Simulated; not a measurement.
Results of a calculation; reference values are marked as such.
Species: the thorium ion Th+. Configuration: [Rn] 5f1 6d1 6f1 (not the ground configuration). Code: a radial shooting solver on a logarithmic mesh with Libxc functionals. Model: scalar-relativistic Kohn-Sham, PBEsol, spin-unpolarised, spherical densities, finite nucleus; Fermi nuclear charge, rms radius 5.7848 fm.

Normalised radial functions P(r) = r R(r), r in bohr:

r	5f
0.002206	0.0000
0.003681	0.0000
0.006142	0.0000
0.01033	0.0001
0.01724	0.0006
0.029	0.0037
0.04838	0.0188
0.08074	0.0761
0.1358	0.2229
0.2266	0.3752
0.3781	0.2000
0.636	-0.3987
1.061	-0.8006
1.785	-0.6620
2.979	-0.3130
4.97	-0.0765
8.36	-0.0069
13.95	-0.0001
23.46	0.0000

5f: eigenvalue -10.305 eV, 1 radial node at r = 0.461 bohr, <r> = 1.66 bohr, 90 % of the charge inside 2.72 bohr.

Timing: the run behind this took 0.14 s of wall time on one thread (processor not recorded).
